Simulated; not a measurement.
Problem. The rutherfordium ion Rf2+, [Rn] 5f14 7s2. All-electron calculation, non-relativistic Kohn-Sham, r2SCAN, spin-polarised, spherical densities, point nucleus; meta-GGA in the generalised Kohn-Sham scheme. Program: a radial shooting solver on a logarithmic mesh with Libxc functionals. Every spin shell is full or empty, so the densities are truly spherical. Functionals are evaluated on that one density, not self-consistently. Rank these exchange functionals by their error against the exact value of the orbitals, and give that value: LDA, PW91, WC, SOGGA, APBE, TPSS, revTPSS, r2SCAN, MS2, MVS.

Solution. Exact: -527.523 hartree. From best to worst, with 100 (|E| - |E exact|)/|E exact| (equal figures are ties): MVS +0.04, PW91 +0.05, APBE +0.21, r2SCAN -0.23, TPSS -0.47, WC -0.54, MS2 -0.67, revTPSS -0.87, SOGGA -1.60, LDA -3.36.

The run behind this took 0.5 s (wall time) on one thread (processor not recorded).
